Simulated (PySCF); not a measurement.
# Relativistic terms along the 2-electron series

Hartree-Fock calculated with PySCF 2.14 for the closed shells 1s1/2, each ion in its own even-tempered s, p basis with a Gaussian nucleus. DC is four-component Dirac-Coulomb; Gaunt and Breit enter at first order (for levels, after relaxing the spinors in their mean field); X2C-1e keeps the bare 1/r₁₂; QED is absent.

Interval 2p3/2 − 2p1/2 (empty levels) in eV:

| ion | bare X2C-1e | screened X2C-1e | DC | DC+Breit | bare/DC+Breit | screened/DC+Breit |
| --- | --- | --- | --- | --- | --- | --- |
| N(5+) | 0.04920 | 0.04216 | 0.03707 | 0.03114 | 1.580 | 1.354 |
| K(17+) | 4.630 | 4.385 | 4.227 | 4.014 | 1.154 | 1.093 |
| Zn(28+) | 32.27 | 31.18 | 30.51 | 29.56 | 1.092 | 1.055 |
| Mo(40+) | 133.7 | 130.4 | 128.5 | 125.7 | 1.064 | 1.038 |
| I(51+) | 360.1 | 352.9 | 349.1 | 342.9 | 1.050 | 1.029 |
| Gd(62+) | 815.7 | 802.0 | 795.3 | 783.5 | 1.041 | 1.024 |
| Re(73+) | 1653 | 1628 | 1618 | 1597 | 1.035 | 1.020 |
| Ra(86+) | 3471 | 3424 | 3409 | 3371 | 1.030 | 1.016 |
| Lr(101+) | 7600 | 7502 | 7486 | 7411 | 1.026 | 1.012 |

The bare one-electron operator overshoots most at low Z (ratio 1.58 for N(5+), 1.03 for Lr(101+)), because the two-electron spin-orbit terms, set mainly by the inner electrons, fall against the nuclear term as σ/Z; here (ratio − 1) × Z is 4.1 for the first ion and 2.6 for the last. From Z = 19 to 103 the DC+Breit interval grows as Z to the power 4.45.

Time and hardware: 9 timed runs behind this needed 45 s to 2.1 min of wall time each (median 66 s), on one thread of various Arm Neoverse and Intel Xeon processors. The hosts were shared with other jobs, which can slow a run.
